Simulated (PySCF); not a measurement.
Isomers of C8H8SSi.

All values: PBE0/pcSseg-1 (PySCF) at GFN2-xTB geometries, gas phase, one conformer each.

(1) Rank by the lowest Hirshfeld charge on any atom, lowest value first.
A. `[CH:1]#[C:2][SiH2:3][S:4][c:5]1[cH:6][cH:7][cH:8][cH:9][cH:10]1` with C2–Si3–S4–C5 63°, Si3–S4–C5–C6 -5°
B. `[SH:1][c:2]1[cH:3][cH:4][cH:5][c:6]2[c:7]1[CH:8]=[CH:9][SiH2:10]2` with H–S1–C2–C3 0°
C. `[CH:1]#[C:2][c:3]1[cH:4][cH:5][cH:6][cH:7][c:8]1[S:9][SiH3:10]` with C7–C8–S9–Si10 -98°

(2) Rank by the highest IAO charge on any atom, highest value first.
A. `[CH:1]#[C:2][SiH2:3][S:4][c:5]1[cH:6][cH:7][cH:8][cH:9][cH:10]1` with C2–Si3–S4–C5 63°, Si3–S4–C5–C6 -5°
B. `[SH:1][c:2]1[cH:3][cH:4][cH:5][c:6]2[c:7]1[CH:8]=[CH:9][SiH2:10]2` with H–S1–C2–C3 0°
C. `[CH:1]#[C:2][c:3]1[cH:4][cH:5][cH:6][cH:7][c:8]1[S:9][SiH3:10]` with C7–C8–S9–Si10 -98°

(3) Rank by the lowest IAO charge on any atom, highest value first.
A. `[CH:1]#[C:2][SiH2:3][S:4][c:5]1[cH:6][cH:7][cH:8][cH:9][cH:10]1` with C2–Si3–S4–C5 63°, Si3–S4–C5–C6 -5°
B. `[CH:1]1=[CH:2][SiH2:3][C:4]([c:5]2[cH:6][cH:7][cH:8][s:9]2)=[CH:10]1` with Si3–C4–C5–C6 0°
C. `[CH:1]#[C:2][c:3]1[cH:4][cH:5][cH:6][cH:7][c:8]1[S:9][SiH3:10]` with C7–C8–S9–Si10 -98°

Answers

(1) A (-0.156 e), B (-0.144 e), C (-0.097 e).

(2) B (+0.746 e), A (+0.704 e), C (+0.559 e).

(3) C (-0.221 e), A (-0.343 e), B (-0.442 e).

All values together:

| SMILES | μ (D) | HOMO (eV) | LUMO (eV) | lowest IAO charge (e) | highest IAO charge (e) | lowest Hirshfeld charge (e) | highest Hirshfeld charge (e) |
| --- | --- | --- | --- | --- | --- | --- | --- |
| C#C[SiH2]Sc1ccccc1 | 1.67 | -6.42 | -0.63 | -0.343 (C) | +0.704 (Si) | -0.156 (C) | +0.342 (Si) |
| C1=C[SiH2]C(c2cccs2)=C1 | 0.47 | -5.85 | -2.00 | -0.442 (C) | +0.738 (Si) | -0.152 (C) | +0.336 (Si) |
| Sc1cccc2c1C=C[SiH2]2 | 1.15 | -6.28 | -1.51 | -0.433 (C) | +0.746 (Si) | -0.144 (C) | +0.338 (Si) |
| C#Cc1ccccc1S[SiH3] | 1.83 | -6.95 | -1.26 | -0.221 (C) | +0.559 (Si) | -0.097 (C) | +0.293 (Si) |

Conformers: `[CH:1]#[C:2][SiH2:3][S:4][c:5]1[cH:6][cH:7][cH:8][cH:9][cH:10]1` with C2–Si3–S4–C5 63°, Si3–S4–C5–C6 -5°; `[CH:1]1=[CH:2][SiH2:3][C:4]([c:5]2[cH:6][cH:7][cH:8][s:9]2)=[CH:10]1` with Si3–C4–C5–C6 0°; `[SH:1][c:2]1[cH:3][cH:4][cH:5][c:6]2[c:7]1[CH:8]=[CH:9][SiH2:10]2` with H–S1–C2–C3 0°; `[CH:1]#[C:2][c:3]1[cH:4][cH:5][cH:6][cH:7][c:8]1[S:9][SiH3:10]` with C7–C8–S9–Si10 -98°.

Cost: 4 timed runs behind this (PBE0/pcSseg-1 NMR shielding; inputs of 18 atoms) took 46 s to 2.5 min of wall time each, on one thread of various Arm Neoverse and Intel Xeon processors. The hosts were shared, so the times are rough.
